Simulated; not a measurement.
Gas-phase electronic energies from the program, PBE0-D4/def2-TZVP geometries. CCSD(T)/CBS is the MP2 limit (def2-TZVPP, def2-QZVPP) plus CCSD(T) − MP2 in def2-TZVPP, frozen cores. This one scheme is used for every species. Functionals use def2-TZVPP. B3LYP here is the variant with VWN-RPA as its local correlation; programs differ in this. One conformer a species, not always the lowest.

`O[SiH](O)C[SiH2]F` → `OC[SiH2]F` + `O[SiH]`  (silylene formation by 1,1-elimination)

```tsv
level	ΔE (kJ/mol)	difference from CCSD(T)/CBS
PBE-D4	417.9	-23.9
B3LYP-D4	425.9	-15.9
PBE	405.2	-36.6
HF/def2-TZVPP	427.3	-14.5
MP2/def2-TZVPP	460.3	18.5
SCS-MP2/def2-TZVPP	441.6	-0.2
CCSD(T)/def2-TZVPP	433.8	-8.0
MP2/def2-QZVPP	465.0	23.2
MP2/CBS(def2)	468.3	26.5
CCSD/CBS(def2)	440.4	-1.4
CCSD(T)/CBS	441.8	0
```

Largest T1 diagnostic among the species: 0.016.

From PBE to PBE0 (25 % exact exchange), in def2-TZVPP and without D4, ΔE moves by +24.2 kJ/mol. The D4 term adds +20.4 kJ/mol with B3LYP and +11.2 kJ/mol with PBE0; it sums over pairs of atoms, weighted by their polarisabilities, and B3LYP, whose exchange is more repulsive, gets the larger term.

CCSD(T)/CBS has its own doubt, a few kJ/mol and more with outer-core shells, so smaller differences from it don't rank the levels.

Wall-clock times of runs on species here (4 to 13 atoms): PBE-D4/def2-TZVPP single point (3 runs), 0.4 to 14 s each on 2 to 4 threads, plus one NVIDIA H100 GPU for one of the runs; PBE0-D4/def2-TZVP vibrational analysis (2 runs), 6 s to 2.2 min each on 2 to 4 threads. They ran on various AMD EPYC and Arm Neoverse processors. The hosts and some GPUs were shared, so the times are rough. The program was a development build.
